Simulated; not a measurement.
Values are calculated unless marked as measured or tabulated.
All-electron atom: the promethium ion Pm4+ in [Xe] 4f3. Code: a radial shooting solver on a logarithmic mesh with Libxc functionals. Model: scalar-relativistic Kohn-Sham, PBE, spin-polarised, spherical densities, point nucleus; open shells are filled with parallel spins first (spin-orbit coupling, left out, can overturn this in heavy ions).

Radial electron density D(r) = 4 pi r^2 rho(r):

r (bohr),D(r) (e/bohr),spin D(r)
0.002842,17.58,0.0000190
0.003283,21.56,0.0000231
0.003761,25.93,0.0000275
0.004309,30.93,0.0000324
0.004976,36.89,0.0000380
0.005701,43.07,0.0000435
0.006531,49.65,0.0000488
0.007483,56.42,0.0000534
0.008642,63.46,0.0000570
0.009901,69.58,0.0000582
0.01134,74.75,0.0000564
0.013,78.53,0.0000507
0.01501,80.63,0.0000391
0.0172,80.66,0.0000221
0.0197,78.97,-0.00000183
0.02257,76.14,-0.0000344
0.02607,73.01,-0.0000822
0.02986,71.29,-0.000148
0.03421,72.07,-0.000250
0.03951,76.52,-0.000431
0.04527,84.00,-0.000716
0.05186,93.23,-0.00117
0.05942,101.7,-0.00182
0.06862,106.7,-0.00264
0.07862,105.4,-0.00317
0.09007,98.67,-0.00246
0.1032,89.16,0.00163
0.1192,81.12,0.0142
0.1365,79.48,0.0415
0.1564,84.09,0.0952
0.1807,91.23,0.199
0.207,93.16,0.362
0.2371,85.60,0.610
0.2717,69.48,0.961
0.3138,50.37,1.45
0.3595,38.50,1.99
0.4118,36.01,2.56
0.4718,39.61,3.07
0.5449,42.62,3.43
0.6243,39.93,3.52
0.7153,32.24,3.36
0.8195,23.26,2.99
0.9464,16.06,2.45
1.084,12.36,1.89
1.242,10.48,1.34
1.435,8.746,0.824
1.644,6.631,0.452
1.883,4.306,0.209
2.157,2.337,0.0781
2.491,0.9912,0.0204
2.854,0.3554,0.00372
3.27,0.1004,0.000179
3.747,0.02157,-0.000117
4.327,0.003016,-0.0000331
4.957,0.0003283,-0.00000431

D(r) has 4 maxima, at r = 0.0161, 0.0714, 0.200, 0.549 bohr, and minima at 0.0308, 0.132, 0.399 bohr, inside which lie 1.94, 11.19, 29.07 electrons.

Cost: the run behind this took 0.25 s on one thread (processor not recorded).
